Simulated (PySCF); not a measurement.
Correlation energy of At⁺ (astatine, charge +1)

[Xe] 4f14 5d10 6s2 6p4, high-spin 3P determinant. All numbers are calculated (PySCF 2.14, scalar relativity through the core potential, in aug-cc-pVQZ-PP with ECP60MDF (7s7p5d3f2g, 92 functions)). Frozen: 5s2 5p6 5d10; 6 electrons correlated.

```json
{"level": "CCSD", "correlation energy (mhartree)": "-100.07"}
{"level": "(T)", "correlation energy (mhartree)": "-2.80"}
{"level": "CCSD(T)", "correlation energy (mhartree)": "-102.87"}
```

Diagnostics: T1 = 0.0064, D1 = 0.0168, largest double amplitude 0.025.

Task: Is a single reference adequate?

Result: Yes, within this model without spin-orbit coupling: T1 lies below 0.03 and no double amplitude reaches 0.07.

Spin-orbit coupling is strong in this species, so the high-spin LS determinant is a model state.
